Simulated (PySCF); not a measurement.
C6H8Si.
Atom-mapped SMILES: `[CH:1]#[C:2][SiH:3]1[CH2:4][CH:5]=[CH:6][CH2:7]1` (hydrogens: H8 on C1; H9 on Si3; H10, H11 on C4; H12 on C5; H13 on C6; H14, H15 on C7)

The same species was optimised twice, with GFN2-xTB and with PBE0-D3(BJ)/def2-SVP (PySCF), and the same property calculations (PySCF, gas phase) were run on both structures.

```json
{"coordinate": "C5=C6 (Å)", "GFN2-xTB": "1.322", "PBE0-D3(BJ)/def2-SVP": "1.341", "change": "+0.019"}
{"coordinate": "C1≡C2 (Å)", "GFN2-xTB": "1.202", "PBE0-D3(BJ)/def2-SVP": "1.218", "change": "+0.016"}
{"coordinate": "C2–Si3 (Å)", "GFN2-xTB": "1.852", "PBE0-D3(BJ)/def2-SVP": "1.838", "change": "-0.014"}
{"coordinate": "Si3–C7 (Å)", "GFN2-xTB": "1.910", "PBE0-D3(BJ)/def2-SVP": "1.898", "change": "-0.012"}
{"coordinate": "Si3–C4 (Å)", "GFN2-xTB": "1.910", "PBE0-D3(BJ)/def2-SVP": "1.898", "change": "-0.012"}
{"coordinate": "C4–C5 (Å)", "GFN2-xTB": "1.500", "PBE0-D3(BJ)/def2-SVP": "1.507", "change": "+0.007"}
{"coordinate": "C6–C7 (Å)", "GFN2-xTB": "1.500", "PBE0-D3(BJ)/def2-SVP": "1.507", "change": "+0.007"}
{"coordinate": "C4–Si3–C7 (°)", "GFN2-xTB": "93.5", "PBE0-D3(BJ)/def2-SVP": "96.3", "change": "+2.8"}
{"coordinate": "Si3–C7–C6 (°)", "GFN2-xTB": "104.1", "PBE0-D3(BJ)/def2-SVP": "102.3", "change": "-1.8"}
{"coordinate": "Si3–C4–C5 (°)", "GFN2-xTB": "104.1", "PBE0-D3(BJ)/def2-SVP": "102.3", "change": "-1.8"}
{"coordinate": "C1–C2–Si3 (°)", "GFN2-xTB": "179.6", "PBE0-D3(BJ)/def2-SVP": "178.9", "change": "-0.7"}
{"coordinate": "C2–Si3–C4 (°)", "GFN2-xTB": "111.7", "PBE0-D3(BJ)/def2-SVP": "112.4", "change": "+0.7"}
{"coordinate": "C2–Si3–C7 (°)", "GFN2-xTB": "111.8", "PBE0-D3(BJ)/def2-SVP": "112.5", "change": "+0.7"}
{"coordinate": "C5–C6–C7 (°)", "GFN2-xTB": "119.2", "PBE0-D3(BJ)/def2-SVP": "119.6", "change": "+0.4"}
{"coordinate": "C4–C5–C6 (°)", "GFN2-xTB": "119.1", "PBE0-D3(BJ)/def2-SVP": "119.5", "change": "+0.4"}
```

Rotational constants: A = 4353, B = 1485, C = 1337 MHz (GFN2-xTB) against A = 4331, B = 1498, C = 1334 MHz (PBE0-D3(BJ)/def2-SVP). Point groups within 0.08 Å: Cs and Cs.

On the GFN2-xTB structure: lowest singlet, TDDFT (eV) 5.86 [B3LYP/def2-SVPD]; isotropic polarisability (au) 91.3 [B3LYP/def2-SVPD]; HOMO (eV) -6.90 [B3LYP/def2-SVPD]; LUMO (eV) -0.25 [B3LYP/def2-SVPD]; dipole (D) 0.20 [B3LYP/def2-SVPD].

What do these properties become on the PBE0-D3(BJ)/def2-SVP structure?

```json
{"property": "lowest singlet, TDDFT (eV)", "level": "B3LYP/def2-SVPD", "on GFN2-xTB": "5.86", "on PBE0-D3(BJ)/def2-SVP": "5.86", "change": "0.00"}
{"property": "isotropic polarisability (au)", "level": "B3LYP/def2-SVPD", "on GFN2-xTB": "91.3", "on PBE0-D3(BJ)/def2-SVP": "92.9", "change": "+1.6"}
{"property": "HOMO (eV)", "level": "B3LYP/def2-SVPD", "on GFN2-xTB": "-6.90", "on PBE0-D3(BJ)/def2-SVP": "-6.93", "change": "-0.03"}
{"property": "LUMO (eV)", "level": "B3LYP/def2-SVPD", "on GFN2-xTB": "-0.25", "on PBE0-D3(BJ)/def2-SVP": "-0.29", "change": "-0.04"}
{"property": "dipole (D)", "level": "B3LYP/def2-SVPD", "on GFN2-xTB": "0.20", "on PBE0-D3(BJ)/def2-SVP": "0.35", "change": "+0.15"}
{"property": "energy, GFN2-xTB geometry as zero (kcal/mol)", "level": "B3LYP/def2-SVPD", "on GFN2-xTB": "0.0", "on PBE0-D3(BJ)/def2-SVP": "-1.9", "change": "-1.9"}
```

The heavy atoms differ by 0.022 Å rms after alignment. Among bonds between heavy atoms C5=C6 changes most (+0.019 Å). Changes are differences of the printed values. Neither structure is proved a minimum here.

Wall-clock times with 15 atoms in the input: TDDFT B3LYP/def2-SVPD (2 runs), 44 to 45 s each; PBE0-D3(BJ)/def2-SVP geometry optimisation, 54 s. They ran on one thread of Arm Neoverse V1 (where recorded). Each time covers all that its run computed. Some hosts were shared with other jobs.
